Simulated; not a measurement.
C$_{2}$H$_{5}$FGa$_{2}$, SMILES `C=[C]([GaH2])[GaH][F]`, one more setting.

```yaml
crystal:
  periodic: [false, false, false]
  atoms:
    - {symbol: C, position_ang: [-0.811922, 0.185486, 1.180832]}
    - {symbol: C, position_ang: [-0.044054, -0.024994, 0.098807]}
    - {symbol: Ga, position_ang: [0.981579, -1.690753, 0.024307]}
    - {symbol: Ga, position_ang: [-0.070436, 1.377953, -1.246068]}
    - {symbol: F, position_ang: [-1.133265, 2.717946, -0.788647]}
    - {symbol: H, position_ang: [-0.873868, -0.535445, 1.998575]}
    - {symbol: H, position_ang: [-1.417651, 1.083139, 1.309527]}
    - {symbol: H, position_ang: [1.905824, -2.021407, -1.200673]}
    - {symbol: H, position_ang: [0.833528, -2.671064, 1.244424]}
    - {symbol: H, position_ang: [0.630286, 1.579149, -2.621083]}
basis:
  gaussian: {orbitals: def2-mTZVP}
magnetization: {spin_polarized: true, initial_magnetization: 0}
hamiltonian: {xc: {name: wB97X-V}}
accuracy: high
output: {forces: true}
```

```sh
$ dft run in.yaml --threads 2 --pin off --events-out ev --progress --plain --max-ram 32768MiB --backend cpu
```

Output, abridged:

```
Functional definition: wB97X-V
2887 factors; integrals over basis functions are off by at most 2.3e-8 eV
525 factors; integrals over basis functions are off by at most 1.7e-9 eV
mean field evaluation 1: about -109612.3263 eV, gradient 4.2e1 eV
mean field evaluation 2: about -109611.8559 eV, gradient 5.0e1 eV
mean field evaluation 4: about -109618.6073 eV, gradient 2.0e0 eV
mean field evaluation 8: about -109618.7224 eV, gradient 1.5e-1 eV
mean field evaluation 16: about -109618.7225 eV, gradient 1.5e-4 eV
mean field -109618.72248018 eV, -4028.4137489079 hartree, gradient 3.6e-8 eV, S^2 0.000000; 0 other end points of the search recorded, 0 dependent functions left out
reference -109618.72247996 eV, -4028.4137488999 hartree; 44, 44 occupied and 100, 100 virtual orbitals, 2887 factors
Total energy: -109618.72247996 eV, -4028.4137488999 hartree
Atom 0 at    -0.811922     0.185486     1.180832 Å, force    -0.025271     0.009852     0.029812 eV/Å
Atom 1 at    -0.044054    -0.024994     0.098807 Å, force     0.063908    -0.010599    -0.098032 eV/Å
Atom 2 at     0.981579    -1.690753     0.024307 Å, force     0.009559    -0.031175     0.018601 eV/Å
Atom 3 at    -0.070436     1.377953    -1.246068 Å, force     0.061219    -0.052487    -0.049759 eV/Å
Atom 4 at    -1.133265     2.717946    -0.788647 Å, force    -0.083996     0.100272     0.041630 eV/Å
Atom 5 at    -0.873868    -0.535445     1.998575 Å, force    -0.021827    -0.004283     0.041752 eV/Å
Atom 6 at    -1.417651     1.083139     1.309527 Å, force    -0.027842     0.017204     0.031058 eV/Å
Atom 7 at     1.905824    -2.021407    -1.200673 Å, force     0.002165    -0.006674     0.001753 eV/Å
Atom 8 at     0.833528    -2.671064     1.244424 Å, force     0.009901    -0.005246    -0.012589 eV/Å
Atom 9 at     0.630286     1.579149    -2.621083 Å, force     0.012184    -0.016864    -0.004225 eV/Å
Dipole moment:     0.177117    -0.371584     0.070125 e Å
```

It took 72 s on 2 threads of an AMD EPYC 7R13 on a shared host, with 1.8 GiB of host memory at the peak.
